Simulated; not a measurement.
Pt I, 78 electrons, occupied as [Xe] 4f14 5d10 (not the ground configuration). All-electron calculation, Dirac Kohn-Sham, PBE, spin-unpolarised, spherical densities, finite nucleus; Fermi nuclear charge, rms radius 5.427 fm. Program: a radial shooting solver on a logarithmic mesh with Libxc functionals.

X-ray form factor f0, the Fourier transform of the density (f0(0) = 78):

sin(theta)/lambda (1/angstrom),f0 (electrons)
0.05,76.949
0.1,74.173
0.15,70.437
0.2,66.376
0.25,62.360
0.3,58.566
0.4,51.854
0.5,46.262
0.6,41.556
0.8,33.931
1,27.933
1.25,22.353
1.5,18.647
2,14.599

Run time: the run behind this took 0.19 s of wall time on one thread (processor not recorded).
